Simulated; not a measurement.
Reactions of GaH₃S₂ (`[SH][GaH][SH]`).

Gas-phase electronic energies from the program, PBE0-D4/def2-TZVP geometries. CBS: MP2 limit from def2 TZ/QZ plus the TZ coupled-cluster correction, frozen cores. This one scheme is used for every species. def2 core potentials past Kr. For Br, Ga, In outer-core shells are correlated without core-valence functions, which leaves a few kJ/mol of doubt a bond. Scalar relativity is left out up to krypton. One conformer a species, not always the lowest.

```csv
reaction,HF/CBS(def2) (kJ/mol),CCSD(T)/CBS(def2) (kJ/mol)
`[SH][GaH][SH]` + `[CH3][Al]([OH])[OH]` → `[CH3][GaH][SH]` + `[OH][Al]([OH])[SH]`,-5,-7
`[SH][GaH][SH]` + `[SiH3][CH2][AlH][SiH3]` → `[SiH3][CH2][GaH][SH]` + `[SiH3][AlH][SH]`,-20,-29
`[SH][GaH][SH]` + `[CH3][Ga]([NH2])[OH]` → `[OH][GaH][SH]` + `[CH3][Ga]([NH2])[SH]`,0,1
`[SH][GaH][SH]` + `[CH3][InH][CH2][SiH3]` → `[SiH3][CH2][GaH][SH]` + `[CH3][InH][SH]`,-24,-24
`[SH][GaH][SH]` + `CN(C)[Si]N` → `[NH2][Ga]([SH])[SH]` + `CN(C)[SiH]`,57,51
`[SH][GaH][SH]` + `BB(O)Br` → `[SH][Ga]([SH])[Br]` + `BBO`,-45,-28
```

Largest T1 diagnostic: 0.015, for `CN(C)[SiH]`.

Wall-clock times of runs on species here: PBE0-D4/def2-TZVP vibrational analysis (13 runs), 35 s to 3.4 min each. They ran on 2 to 4 threads of various AMD EPYC, Arm Neoverse and Intel Xeon processors (where recorded), plus one NVIDIA H100 GPU for one of the runs. Some shared hosts and GPUs; development build.
